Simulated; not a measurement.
Ligand-field states of C₆H₉Br₃MnN₃⁻ (relaxed from a model of mer-[MnBr3(NCMe)3]-, whose bonding it doesn't keep) at its PBE-D4/def2-SVP geometry (relaxed as a sextet).

Cartesian coordinates in Å:
```
Mn 1.5365 -0.1774 0.4358
Br -0.6805 -1.1473 1.0741
Br 1.7594 2.2355 0.1504
Br 2.6077 -1.6747 -1.2270
N -3.6473 3.8609 1.7220
C -2.9349 3.1715 1.0954
C -2.0536 2.3167 0.3164
H -2.0276 1.2836 0.7263
H -1.0060 2.6890 0.3375
H -2.3926 2.2705 -0.7387
N 2.6877 -0.9320 2.3086
C 2.4608 -2.0821 2.2303
C 2.1068 -3.4674 1.9981
H 2.3969 -3.6989 0.9491
H 1.0021 -3.5519 2.0774
H 2.6094 -4.1516 2.7100
N -2.4233 1.4257 -3.6545
C -1.4972 0.9185 -3.1435
C -0.3581 0.3019 -2.4842
H -0.6948 -0.3512 -1.6496
H 0.3107 1.0774 -2.0507
H 0.2379 -0.3167 -3.1832
```

CASSCF(5,5) on the Mn 3d shell in def2-SVP, averaged with equal weights over 1 sextet and 12 quartets and 9 doublets, then SC-NEVPT2; no spin–orbit coupling. The space holds no ligand orbitals and no second d shell, so covalent complexes are described poorly.

(1) Estimate the states' energies above the lowest.

Answers

(1) 
```csv
state,CASSCF (eV),NEVPT2 (eV)
sextet 1,0.00,0.00
quartet 1,3.64,3.29
quartet 2,3.66,3.33
quartet 3,3.67,3.33
quartet 4,3.72,3.41
quartet 5,3.73,3.43
quartet 6,3.74,3.44
quartet 7,3.76,3.46
quartet 8,3.77,3.47
quartet 9,3.77,3.48
quartet 10,4.34,3.86
quartet 11,4.39,3.92
quartet 12,4.41,3.96
doublet 1,5.20,4.81
doublet 2,5.26,4.90
doublet 3,5.26,4.90
doublet 4,5.27,4.92
doublet 5,5.29,4.94
doublet 6,5.30,4.95
doublet 7,5.32,4.98
doublet 8,5.32,4.98
doublet 9,5.33,5.00
```
The lowest NEVPT2 state is a sextet. It took 6.5 min on 2 threads of AMD EPYC 7R13 on a shared host and a share (18 GiB) of an NVIDIA H100 80GB HBM3, peak host memory 2.4 GiB.
